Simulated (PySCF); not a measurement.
**Excited states of Rn (radon, neutral)**

Ground state [Rn], ¹S. Computed with PySCF 2.14 in aug-cc-pVTZ-PP with one added diffuse shell each of d, f type with ECP60MDF (6s5p5d3f, 67 functions), with a scalar-relativistic core potential. Vertical excitation energies in eV without spin-orbit coupling; excited terms of each kind are numbered among those the solver found. Frozen: 5s2 5p6.

```json
{"term": "1 3P°", "leading excitation": "6p → s", "EOM-EE-CCSD": "7.757"}
{"term": "1 1P°", "leading excitation": "6p → s", "EOM-EE-CCSD": "8.110"}
{"term": "2 3P°", "leading excitation": "6p → d", "EOM-EE-CCSD": "9.428"}
{"term": "1 3S", "leading excitation": "6p → p", "EOM-EE-CCSD": "9.477"}
{"term": "1 3F°", "leading excitation": "6p → d", "EOM-EE-CCSD": "9.595"}
{"term": "1 1F°", "leading excitation": "6p → d", "EOM-EE-CCSD": "9.818"}
{"term": "1 3D", "leading excitation": "6p → p", "EOM-EE-CCSD": "9.844"}
{"term": "1 1D°", "leading excitation": "6p → d", "EOM-EE-CCSD": "9.890"}
{"term": "1 1D", "leading excitation": "6p → p", "EOM-EE-CCSD": "9.962"}
{"term": "1 1P", "leading excitation": "6p → p", "EOM-EE-CCSD": "10.078"}
{"term": "1 3P", "leading excitation": "6p → p", "EOM-EE-CCSD": "10.085"}
{"term": "1 1S", "leading excitation": "6p → p", "EOM-EE-CCSD": "10.630"}
```

The spin-orbit splitting of the hole, absent here, rivals or exceeds the spacing of these terms, so the LS terms are model states.

Only the lower part of the computed list is shown. The solver can miss terms. Rydberg members are limited by the diffuse functions of the basis.
